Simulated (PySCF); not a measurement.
Job file and geometry (Å, from PBE0-D3(BJ)/def2-SVP) of a spin–spin coupling run on (EtZn-mu-F)2, PBE/pcJ-1 Zn:pcSseg-1 indirect spin-spin coupling, non-relativistic, gas phase (PySCF 2.14.0, density-fitted response routines); density fitting, a coarse starting grid and PySCF grid level 2 are the driver's defaults:

```
$ OMP_NUM_THREADS=2 python probes_run.py task.json out

{"job": {"kind": "j", "xc": "PBE", "basis": "pcJ-1"}, "charge": 0, "multiplicity": 1}
Zn    -1.340250     0.582778     0.668642
C     -2.463396     1.387920     2.050629
C     -1.702001     1.915621     3.264905
F     -0.811194    -1.156077    -0.004234
Zn     0.379339    -0.599347    -1.438276
C      1.515674    -1.424434    -2.797402
C      2.887196    -1.869315    -2.295946
F     -0.151463     1.139130    -0.765502
H     -3.038526     2.201924     1.576988
H     -3.206046     0.633812     2.361619
H     -2.379201     2.371998     4.007811
H     -1.150238     1.117181     3.786935
H     -0.964405     2.687000     2.990499
H      0.963334    -2.286253    -3.209929
H      1.624067    -0.709194    -3.630431
H      3.485501    -1.025951    -1.915023
H      3.482751    -2.345125    -3.095057
H      2.812548    -2.604729    -1.478510
```

Question: What does the program print?

Answer: 
```
coarse grid: 70920 points
cycle   1  E = -3915.1626365996  dE = -4.092e-01  |g| = 2.261e+00  |ddm| = 3.720e+00
cycle   2  E = -3913.1726592856  dE =  1.990e+00  |g| = 4.958e+00  |ddm| = 3.691e+00
cycle   3  E = -3915.7081909594  dE = -2.536e+00  |g| = 1.806e-01  |ddm| = 2.613e+00
cycle   4  E = -3915.7028740769  dE =  5.317e-03  |g| = 2.514e-01  |ddm| = 3.077e-01
cycle   5  E = -3915.7150759677  dE = -1.220e-02  |g| = 3.226e-02  |ddm| = 1.694e-01
cycle   6  E = -3915.7152348034  dE = -1.588e-04  |g| = 1.281e-02  |ddm| = 2.324e-02
cycle   7  E = -3915.7152597319  dE = -2.493e-05  |g| = 2.123e-03  |ddm| = 7.677e-03
cycle   8  E = -3915.7152606662  dE = -9.342e-07  |g| = 7.269e-04  |ddm| = 2.294e-03
final grid: 147840 points
cycle   9  E = -3915.7152282463  dE = -2.150e-07  |g| = 1.336e-03  |ddm| = 2.254e-03
cycle  10  E = -3915.7152270752  dE =  1.171e-06  |g| = 2.707e-03  |ddm| = 3.061e-03
cycle  11  E = -3915.7152286228  dE = -1.548e-06  |g| = 3.967e-04  |ddm| = 2.051e-03
cycle  12  E = -3915.7152286372  dE = -1.443e-08  |g| = 5.210e-05  |ddm| = 1.623e-04
cycle  13  E = -3915.7152286376  dE = -3.402e-10  |g| = 1.251e-05  |ddm| = 3.897e-05
converged SCF energy = -3915.7152286376

Indirect spin-spin couplings (Hz)
  i      j    bonds     total        FC       PSO       DSO        SD
  1 C    2 C    1     29.085    29.038    -0.184     0.232         -
  1 C    3 F    2     17.793    18.665    -1.818    -0.560     1.507
  1 C    5 C    4      0.421     0.460     0.048    -0.087         -
  1 C    7 F    2     18.063    18.929    -1.788    -0.540     1.462
  1 C    8 H    1    122.002   119.711     1.141     1.150         -
  1 C    9 H    1    122.774   120.506     1.121     1.147         -
  1 C   10 H    2     -3.221    -3.396     0.243    -0.068         -
  1 C   11 H    2     -2.543    -2.670     0.126     0.001         -
  1 C   12 H    2     -2.629    -2.757     0.127     0.002         -
  2 C    3 F    3     -0.467    -0.365     0.266    -0.275    -0.094
  2 C    7 F    3     -1.821    -1.729     0.188    -0.181    -0.099
  2 C    8 H    2     -3.681    -3.822     0.216    -0.075         -
  2 C    9 H    2     -3.508    -3.649     0.218    -0.077         -
  2 C   10 H    1    120.595   118.786     1.160     0.649         -
  2 C   11 H    1    120.112   118.236     1.163     0.712         -
  2 C   12 H    1    120.544   118.682     1.147     0.714         -
  3 F    5 C    2     18.079    19.010    -1.793    -0.531     1.393
  3 F    6 C    3     -1.583    -1.491     0.206    -0.192    -0.105
  3 F    7 F    2   -417.824  -207.730  -232.424     1.028    21.303
  3 F    8 H    3      6.971     7.589     1.358    -2.112     0.136
  3 F    9 H    3     -4.868    -4.158     0.028    -0.537    -0.201
  3 F   10 H    4     12.725    12.839     0.947    -1.095     0.034
  3 F   11 H    4      1.339     1.486     0.115    -0.243    -0.019
  3 F   12 H    4      0.587     1.016     0.814    -1.196    -0.048
  3 F   13 H    3     -4.572    -3.947     0.134    -0.609    -0.151
  3 F   14 H    3      9.417     9.900     1.474    -2.264     0.307
  3 F   15 H    4      0.565     0.892     0.598    -0.871    -0.055
  3 F   16 H    4     10.648    10.779     0.845    -0.973    -0.003
  3 F   17 H    4      1.432     1.470    -0.199     0.196    -0.034
  5 C    6 C    1     29.176    29.135    -0.192     0.232         -
  5 C    7 F    2     17.800    18.575    -1.803    -0.568     1.597
  5 C   13 H    1    121.846   119.555     1.140     1.151         -
  5 C   14 H    1    122.778   120.509     1.123     1.146         -
  5 C   15 H    2     -2.511    -2.638     0.129    -0.001         -
  5 C   16 H    2     -3.246    -3.421     0.243    -0.068         -
  5 C   17 H    2     -2.602    -2.729     0.125     0.002         -
  6 C    7 F    3     -0.791    -0.683     0.249    -0.259    -0.097
  6 C   13 H    2     -3.693    -3.833     0.214    -0.074         -
  6 C   14 H    2     -3.549    -3.688     0.219    -0.079         -
  6 C   15 H    1    120.340   118.468     1.159     0.712         -
  6 C   16 H    1    120.326   118.513     1.164     0.649         -
  6 C   17 H    1    120.322   118.454     1.152     0.715         -
  7 F    8 H    3     -4.393    -3.776     0.211    -0.700    -0.127
  7 F    9 H    3      9.632    10.107     1.503    -2.309     0.331
  7 F   10 H    4     10.235    10.371     0.836    -0.966    -0.006
  7 F   11 H    4      0.599     0.903     0.544    -0.796    -0.052
  7 F   12 H    4      1.416     1.446    -0.235     0.248    -0.043
  7 F   13 H    3      7.590     8.178     1.417    -2.187     0.182
  7 F   14 H    3     -4.791    -4.087     0.090    -0.613    -0.182
  7 F   15 H    4      1.345     1.465     0.057    -0.157    -0.020
  7 F   16 H    4     12.324    12.440     0.936    -1.082     0.030
  7 F   17 H    4      0.610     1.022     0.761    -1.119    -0.053
  8 H    9 H    2    -11.999   -12.771     1.959    -1.187         -
  8 H   10 H    3      5.003     4.904     0.284    -0.184         -
  8 H   11 H    3     17.709    17.622     2.518    -2.431         -
  8 H   12 H    3      3.551     3.392     0.304    -0.145         -
  8 H   13 H    6     -0.288    -0.003     0.576    -0.861         -
  8 H   14 H    6     -0.255     0.006     0.490    -0.751         -
  8 H   15 H    7     -0.212    -0.001     0.423    -0.634         -
  8 H   16 H    7     -0.180    -0.007     0.524    -0.696         -
  8 H   17 H    7     -0.231    -0.001     0.495    -0.725         -
  9 H   10 H    3      4.538     4.441     0.317    -0.221         -
  9 H   11 H    3      3.831     3.673     0.276    -0.118         -
  9 H   12 H    3     17.664    17.577     2.519    -2.431         -
  9 H   13 H    6     -0.252     0.007     0.485    -0.745         -
  9 H   14 H    6     -0.301    -0.003     0.643    -0.942         -
  9 H   15 H    7     -0.216    -0.001     0.454    -0.669         -
  9 H   16 H    7     -0.171    -0.006     0.500    -0.665         -
  9 H   17 H    7     -0.188    -0.001     0.325    -0.512         -
 10 H   11 H    2    -12.483   -12.732     2.464    -2.215         -
 10 H   12 H    2    -12.480   -12.730     2.464    -2.214         -
 10 H   13 H    7     -0.180    -0.008     0.521    -0.693         -
 10 H   14 H    7     -0.170    -0.005     0.503    -0.668         -
 11 H   12 H    2    -12.668   -13.002     2.358    -2.024         -
 11 H   13 H    7     -0.211    -0.001     0.418    -0.627         -
 11 H   14 H    7     -0.216    -0.001     0.455    -0.670         -
 12 H   13 H    7     -0.231    -0.001     0.496    -0.725         -
 12 H   14 H    7     -0.189    -0.001     0.334    -0.522         -
 13 H   14 H    2    -12.054   -12.824     1.952    -1.182         -
 13 H   15 H    3     17.742    17.654     2.519    -2.431         -
 13 H   16 H    3      4.990     4.890     0.279    -0.179         -
 13 H   17 H    3      3.584     3.424     0.294    -0.134         -
 14 H   15 H    3      3.800     3.643     0.287    -0.131         -
 14 H   16 H    3      4.618     4.523     0.319    -0.224         -
 14 H   17 H    3     17.761    17.674     2.520    -2.433         -
 15 H   16 H    2    -12.523   -12.771     2.458    -2.210         -
 15 H   17 H    2    -12.603   -12.937     2.363    -2.029         -
 16 H   17 H    2    -12.645   -12.895     2.444    -2.195         -
```

Size and cost of the density-fitted run: 352 basis functions; peak memory 2.3 GiB.

The PBE/pcJ-1 Zn:pcSseg-1 indirect spin-spin coupling run behind this (18 atoms in its input) needed 38 s of wall time on 2 threads of Intel Xeon 6975P-C. The host was shared with other jobs.
